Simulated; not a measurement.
Bi0.75+, 82.25 electrons, occupied as [Hg] 6p(up 1.25, down 1) (fractional occupations, a model configuration). All-electron calculation, scalar-relativistic Kohn-Sham, r2SCAN, spin-polarised, spherical densities, finite nucleus; meta-GGA in the generalised Kohn-Sham scheme; Fermi nuclear charge, rms radius 5.5211 fm. Program: a radial shooting solver on a logarithmic mesh with Libxc functionals.

X-ray form factor f0, the Fourier transform of the density (f0(0) = 82.25):

sin(theta)/lambda (1/angstrom)  f0 (electrons)
0.05                                    81.123
0.1                                     78.185
0.15                                    74.325
0.2                                     70.234
0.25                                    66.236
0.3                                     62.438
0.4                                     55.546
0.5                                     49.638
0.6                                     44.660
0.8                                     36.829
1                                       30.756
1.25                                    24.758
1.5                                     20.371
2                                       15.429

The run behind this took 0.34 s of wall time on one thread (processor not recorded).
